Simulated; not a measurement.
All-electron atom: Es+ in [Rn] 5f11 7s1.

Method: Dirac Kohn-Sham, relativistic LDA (MacDonald-Vosko exchange, VWN5 correlation), spin-unpolarised, spherical densities, finite nucleus; open shells are shared between the two j in proportion to 2j + 1; Fermi nuclear charge, rms radius 5.85 fm; computed with a radial shooting solver on a logarithmic mesh with Libxc functionals.

Energy parts (hartree):
total: -33863.6044
kinetic: 43043.3018
electron-nucleus: -88958.4217
Hartree: 12494.5062
exchange-correlation: -442.9908

Orbitals (lengths in bohr, moments of r in powers of bohr; r(max) is where P^2 peaks):
orbital	occ.	eigenvalue (hartree)	r(max)
1s1/2	2	-5051.298	0.007116
2s1/2	2	-971.6703	0.04350
2p1/2	2	-940.8980	0.03033
2p3/2	4	-740.4631	0.04016
3s1/2	2	-251.2634	0.1232
3p1/2	2	-236.9012	0.1134
3p3/2	4	-189.7646	0.1327
3d3/2	4	-167.1210	0.1013
3d5/2	6	-157.9251	0.1064
4s1/2	2	-66.78734	0.2730
4p1/2	2	-60.09851	0.2680
4p3/2	4	-47.34129	0.3048
4d3/2	4	-36.73763	0.2911
4d5/2	6	-34.44455	0.3013
4f5/2	6	-20.39655	0.2514
4f7/2	8	-19.76074	0.2558
5s1/2	2	-15.45538	0.5558
5p1/2	2	-12.69575	0.5670
5p3/2	4	-9.39836	0.6407
5d3/2	4	-5.34807	0.6789
5d5/2	6	-4.85619	0.7023
6s1/2	2	-2.36048	1.169
6p1/2	2	-1.54519	1.267
6p3/2	4	-1.04396	1.487
5f5/2	4.71429	-0.46045	0.8400
5f7/2	6.28571	-0.39450	0.8582
7s1/2	1	-0.35732	3.059
6d3/2	0	-0.25970	2.162
6d5/2	0	-0.23711	2.318
7p1/2	0	-0.22628	3.765
7p3/2	0	-0.18367	4.441

The highest occupied level is 7s1/2 at -9.723 eV. The electron density at the nucleus is 1.099e+07 e/bohr^3.

The run behind this needed 0.24 s on one thread (processor not recorded).
